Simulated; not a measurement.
Reactions of `ClCI`.

Isolated molecules relaxed with PBE0-D4/def2-TZVP; ΔE leaves out vibrations. CCSD(T)/CBS is the MP2 limit (def2-TZVPP, def2-QZVPP) plus CCSD(T) − MP2 in def2-TZVPP, frozen cores. This one scheme is used for every species, atoms too. Open shells (•) are unrestricted, without spin–orbit coupling. Spin–orbit coupling would lower the free atoms: a little for C, Cl; strongly for I. Elements past krypton have def2 core potentials. Bonds to I are less sure, by a few kJ/mol each and by 10 to 20 or more in all where they break to atoms, as the def2 sets lack core-valence functions. Each species was taken in one conformer, which may not be the lowest.

Question: Order these by ΔE at CCSD(T)/CBS, lowest first. (Best estimate.)
A. `ClCI` + `O=CO` → `O=COCI` + HCl
B. `ClCI` → `[CH2]I`• + Cl•
C. `ClCI` → `Cl[CH]I`• + H•
D. `ClCI` + `[SiH3]`• → `Cl[CH]I`• + SiH₄
E. `ClCI` → C• + Cl• + 2 H• + I•
F. `ClCI` + `[CH3]`• → `Cl[CH]I`• + CH₄
G. `ClCI` + Cl• → `Cl[CH]I`• + HCl
H. `ClCI` + `[OH]`• → `Cl[CH]I`• + H₂O

Answer: H (-93.0 kJ/mol), F (-35.8 kJ/mol), G (-14.0 kJ/mol), A (+8.7 kJ/mol), D (+29.6 kJ/mol), B (+348.4 kJ/mol), C (+436.5 kJ/mol), E (+1464.1 kJ/mol).

Largest T1 diagnostic: 0.016, for `O=CO`.

Wall times of runs on species here (2 to 8 atoms): PBE0-D4/def2-TZVPP single point (12 runs), 0.2 to 2.9 s each; PBE0-D4/def2-TZVP vibrational analysis (12 runs), 0.8 to 82 s each. They ran on 2 to 4 threads of various AMD EPYC and Arm Neoverse processors (where recorded). Some hosts were shared, so the times are rough. The program was a development build.
